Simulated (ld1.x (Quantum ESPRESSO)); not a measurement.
**Building the PAW potential for P (Z = 15) (PBE, scalar-relativistic).**

ld1.x (Quantum ESPRESSO) 7.5 was run on this input:

```
&input
   title='P', zed=15., rel=1, dft='PBE', iswitch=3,
   config='[Ne] 3s1.75 3p3.25 3d-2',
   nld=3, rlderiv=1.20, eminld=-15.0, emaxld=5.0, deld=0.04
 /
 &inputp
   pseudotype=3, lpaw=.true., tm=.true., lloc=-1, rcloc=0.95,
   nlcc=.true., new_core_ps=.true., rcore=0.55,
   which_augfun='PSQ', rmatch_augfun=0.65,
   file_pseudopw='P.UPF', file_wfcaegen='ae.wfc', file_wfcncgen='nc.wfc', file_beta='beta', file_chi='chi', file_wfcusgen='us.wfc'
 /
6
2S  1  0   2.00   0.00  0.95  1.10  0.0
3S  2  0   1.75   0.00  0.95  1.10  0.0
2P  2  1   6.00   0.00  0.85  0.95  0.0
3P  3  1   3.25   0.00  0.85  0.95  0.0
3D  3  2  -2.00   0.15  0.80  0.90  0.0
3D  3  2  -2.00   1.00  0.80  0.90  0.0
 &test
   configts(1)='2s2 2p6 3s1.75 3p3.25'
 /
```

Command:

```bash
ld1.x < P.in > P.out
```

Output (shortened: banner, matrices, multipoles, cross overlaps and the repeated all-electron block are left out):

```
Program LD1 v.7.5
     --------------------------- All-electron run ----------------------------

     P
     scalar relativistic calculation

     atomic number is 15.00
     dft =PBE   lsd =0 sic =0 latt =0  beta=0.20 tr2=1.0E-14
     Exchange-correlation= PBE
                           (   1   4   3   4   0   0   0)
     mesh =1147 r(mesh) = 101.18493 a.u. xmin = -7.00 dx = 0.01250
     1 Ry =  13.60569312 eV, c = 137.03599908

     n l     nl                  e(Ry)          e(Ha)          e(eV)
     1 0     1S 1( 2.00)      -153.2135       -76.6068     -2084.5765
     2 0     2S 1( 2.00)       -12.8170        -6.4085      -174.3846
     2 1     2P 1( 6.00)        -9.1788        -4.5894      -124.8841
     3 0     3S 1( 1.75)        -1.0402        -0.5201       -14.1521
     3 1     3P 1( 3.25)        -0.4155        -0.2077        -5.6527

     final scf error:  5.1E-15 reached in  24 iterations

     Etot =    -683.649804 Ry,    -341.824902 Ha,   -9301.529442 eV

     Ekin =     685.788155 Ry,     342.894078 Ha,    9330.623188 eV
     Encl =   -1630.213623 Ry,    -815.106811 Ha,  -22180.186279 eV
     Eh   =     306.736241 Ry,     153.368120 Ha,    4173.359159 eV
     Exc  =     -45.960577 Ry,     -22.980289 Ha,    -625.325511 eV

     normalization and overlap integrals

     s(1S/1S) =  1.000000  <r> =   0.1036  <r2> =    0.0144  r(max) =   0.0675
     s(2S/2S) =  1.000000  <r> =   0.5197  <r2> =    0.3220  r(max) =   0.4187
     s(2P/2P) =  1.000000  <r> =   0.4852  <r2> =    0.2956  r(max) =   0.3559
     s(3S/3S) =  1.000000  <r> =   1.8910  <r2> =    4.1624  r(max) =   1.5753
     s(3P/3P) =  1.000000  <r> =   2.3582  <r2> =    6.6962  r(max) =   1.8302

     ------------------------ End of All-electron run ------------------------

     --------------------- Generating PAW atomic setup --------------------

      Generating local potential from pseudized AE potential:
      Matching radius rcloc =   0.9500

      Local pseudo, rcloc= 0.944 Estimated cut-off energy=    27.14 Ry

      Computing core charge for nlcc:

       r > 0.55 : true rho core
      Core charge pseudized with two Bessel functions
      Integrated core pseudo-charge :   0.01
      Wfc-us  2S rcutus= 1.096  Estimated cut-off energy=    46.16 Ry
      Wfc-us  3S rcutus= 1.096  Estimated cut-off energy=    97.48 Ry
      Wfc-us  2P rcutus= 0.944  Estimated cut-off energy=    94.18 Ry
      Wfc-us  3P rcutus= 0.944  Estimated cut-off energy=   183.01 Ry
      Wfc-us  3D rcutus= 0.898  Estimated cut-off energy=   129.83 Ry
      Wfc-us  3D rcutus= 0.898  Estimated cut-off energy=   130.80 Ry

     Required augmentation: PSQ   radius:    0.650000

     Q pseudized with Bessel functions
     Expected ecutrho=     841.0943 due to l1=  2   l2=  2

     Estimated PAW energy = -269.139537 Ryd

     ------------------- End of pseudopotential generation -------------------

     Computing logarithmic derivative in   1.20408

       Warning: n=2, l=1 expected 0 nodes, found 1
       Setting wfc to zero for this iteration
       (This warning will only be printed once per wavefunction)

     Computing logarithmic derivative in   1.20408
     Computing the partial wave expansion
     R is outside the sphere for l=    0 j= 0.00
     R is outside the sphere for l=    0 j= 0.00
     R is outside the sphere for l=    1 j= 0.00
     R is outside the sphere for l=    1 j= 0.00
     R is outside the sphere for l=    2 j= 0.00
     R is outside the sphere for l=    2 j= 0.00

     ---------------------- Testing the pseudopotential ----------------------

     P
     scalar relativistic calculation

     atomic number is 15.00   valence charge is 13.00
     dft = SLA  PW   PBX  PBC   lsd =0 sic =0 latt =0  beta=0.20 tr2=1.0E-14
     mesh =1147 r(mesh) = 101.18493 xmin = -7.00 dx = 0.01250

     n l     nl             e AE (Ry)        e PS (Ry)    De AE-PS (Ry)
     1 0     2S   1( 2.00)      -12.81704      -12.81669       -0.00034
     2 1     2P   1( 6.00)       -9.17881       -9.17843       -0.00038
     2 0     3S   1( 1.75)       -1.04016       -1.04014       -0.00001
     3 1     3P   1( 3.25)       -0.41547       -0.41544       -0.00003

     eps = 9.2E-15  iter =  6

     Etot =    -683.649804 Ry,    -341.824902 Ha,   -9301.529442 eV
     Etotps =  -269.139434 Ry,    -134.569717 Ha,   -3661.828541 eV

     Ekin =     257.743109 Ry,     128.871554 Ha,    3506.773639 eV
     Encl =    -655.388639 Ry,    -327.694320 Ha,   -8917.016700 eV
     Ehrt =     174.467232 Ry,      87.233616 Ha,    2373.747614 eV
     Ecxc =     -45.961135 Ry,     -22.980567 Ha,    -625.333094 eV
     (Ecc =      -0.007888 Ry,      -0.003944 Ha,      -0.107317 eV)

     ---------------------- End of pseudopotential test ----------------------
```

Generation and configuration tests took about 2.1 s on one core of a shared server CPU.

Transferability test of the new file with ld1.x, input:

```
&input
   title='P', zed=15., rel=1, dft='PBE', iswitch=2,
   config='[Ne] 3s1.75 3p3.25 3d-2'
 /
 &test
   file_pseudo='P.UPF', nconf=8,
   configts(1)='2s2 2p6 3s1.75 3p3.25',
   configts(2)='2s2 2p6 3s2 3p3',
   configts(3)='2s2 2p6 3s2 3p2',
   configts(4)='2s2 2p6 3s2 3p1',
   configts(5)='2s2 2p6 3s2 3p2.5',
   configts(6)='2s2 2p6 3s1 3p0',
   configts(7)='2s1 2p6 3s2 3p3',
   configts(8)='2s2 2p6 3s2 3p0'
 /
```

```bash
ld1.x < P.test.in > P.test.out
```

Pseudopotential blocks of its output, shortened (energy terms left out; the distinct warnings before each block abridged to one line each):

```
     Warning: n=2, l=1 expected 0 nodes, found 1
     ---------------------- Testing the pseudopotential ----------------------

     n l     nl             e AE (Ry)        e PS (Ry)    De AE-PS (Ry)
     1 0     2S   1( 2.00)      -12.81704      -12.81669       -0.00034
     2 1     2P   1( 6.00)       -9.17881       -9.17843       -0.00038
     2 0     3S   1( 1.75)       -1.04016       -1.04014       -0.00001
     3 1     3P   1( 3.25)       -0.41547       -0.41544       -0.00003

     eps = 9.2E-15  iter =  6

     Etot =    -683.649804 Ry,    -341.824902 Ha,   -9301.529441 eV
     Etotps =  -269.139434 Ry,    -134.569717 Ha,   -3661.828541 eV

     ---------------------- End of pseudopotential test ----------------------

          Warning: convergence not achieved
     ---------------------- Testing the pseudopotential ----------------------

     n l     nl             e AE (Ry)        e PS (Ry)    De AE-PS (Ry)
     1 0     2S   1( 2.00)      -12.78814      -12.78677       -0.00137
     2 1     2P   1( 6.00)       -9.15012       -9.14867       -0.00145
     2 0     3S   1( 2.00)       -1.02672       -1.02629       -0.00043
     3 1     3P   1( 3.00)       -0.40475       -0.40436       -0.00038

     eps = 4.5E-06  iter =201

     Etot =    -683.805637 Ry,    -341.902819 Ha,   -9303.649656 eV
     Etotps =  -269.277307 Ry,    -134.638653 Ha,   -3663.704400 eV
     dEtot_ae =      -0.155833 Ry
     dEtot_ps =      -0.137873 Ry,   Delta E=      -0.017960 Ry

     ---------------------- End of pseudopotential test ----------------------

          BEWARE! Errors in PS-KS equations
     Warning: n=1, l=0 expected 0 nodes, found 1
     Warning: n=2, l=0 expected 1 nodes, found 2
     Warning: n=3, l=1 expected 1 nodes, found 2
     ---------------------- Testing the pseudopotential ----------------------

     n l     nl             e AE (Ry)        e PS (Ry)    De AE-PS (Ry)
     1 0     2S   1( 2.00)      -13.56972      -17.65238        4.08266  !
     2 1     2P   1( 6.00)       -9.93320       -9.93320        0.00000
     2 0     3S   1( 2.00)       -1.71157       -1.71276        0.00119
     3 1     3P   1( 2.00)       -1.04479       -1.04567        0.00088

     eps = 3.0E-23  iter =  6

     Etot =    -683.090526 Ry,    -341.545263 Ha,   -9293.920070 eV
     Etotps =  -118.351529 Ry,     -59.175765 Ha,   -1610.254586 eV
     dEtot_ae =       0.559278 Ry
     dEtot_ps =     150.787904 Ry,   Delta E=    -150.228626 Ry

     ---------------------- End of pseudopotential test ----------------------

          BEWARE! Errors in PS-KS equations
     ---------------------- Testing the pseudopotential ----------------------

     n l     nl             e AE (Ry)        e PS (Ry)    De AE-PS (Ry)
     1 0     2S   1( 2.00)      -14.51792      -18.70229        4.18437  !
     2 1     2P   1( 6.00)      -10.88440      -10.88440        0.00000
     2 0     3S   1( 2.00)       -2.49572       -2.49981        0.00408
     3 1     3P   1( 1.00)       -1.78418       -1.78721        0.00303

     eps = 3.9E-23  iter =  6

     Etot =    -681.683247 Ry,    -340.841624 Ha,   -9274.773072 eV
     Etotps =  -127.428517 Ry,     -63.714259 Ha,   -1733.753298 eV
     dEtot_ae =       1.966557 Ry
     dEtot_ps =     141.710917 Ry,   Delta E=    -139.744360 Ry

     ---------------------- End of pseudopotential test ----------------------

          BEWARE! Errors in PS-KS equations
     ---------------------- Testing the pseudopotential ----------------------

     n l     nl             e AE (Ry)        e PS (Ry)    De AE-PS (Ry)
     1 0     2S   1( 2.00)      -13.15603      -13.15918        0.00315
     2 1     2P   1( 6.00)       -9.51858       -9.51858        0.00000
     2 0     3S   1( 2.00)       -1.35452       -0.40647       -0.94805  !
     3 1     3P   1( 2.50)       -0.71036       -0.21319       -0.49717  !

     eps = 1.2E-28  iter =  7

     Etot =    -683.528192 Ry,    -341.764096 Ha,   -9299.874819 eV
     Etotps =  -102.706529 Ry,     -51.353264 Ha,   -1397.393512 eV
     dEtot_ae =       0.121612 Ry
     dEtot_ps =     166.432905 Ry,   Delta E=    -166.311292 Ry

     ---------------------- End of pseudopotential test ----------------------

          BEWARE! Errors in PS-KS equations
     ---------------------- Testing the pseudopotential ----------------------

     n l     nl             e AE (Ry)        e PS (Ry)    De AE-PS (Ry)
     1 0     2S   1( 2.00)      -16.91264      -21.14200        4.22935  !
     2 1     2P   1( 6.00)      -13.28883      -13.28883        0.00000
     2 0     3S   1( 1.00)       -4.29705       -5.60947        1.31241  !
     3 1     3P   1( 0.00)       -3.50109       -3.50109        0.00000

     eps = 1.7E-24  iter =  6

     Etot =    -675.675139 Ry,    -337.837569 Ha,   -9193.028591 eV
     Etotps =  -145.557207 Ry,     -72.778604 Ha,   -1980.406693 eV
     dEtot_ae =       7.974665 Ry
     dEtot_ps =     123.582226 Ry,   Delta E=    -115.607561 Ry

     ---------------------- End of pseudopotential test ----------------------
```

The test run then stopped with an error in new_paw_hamiltonian: “negative rho”.
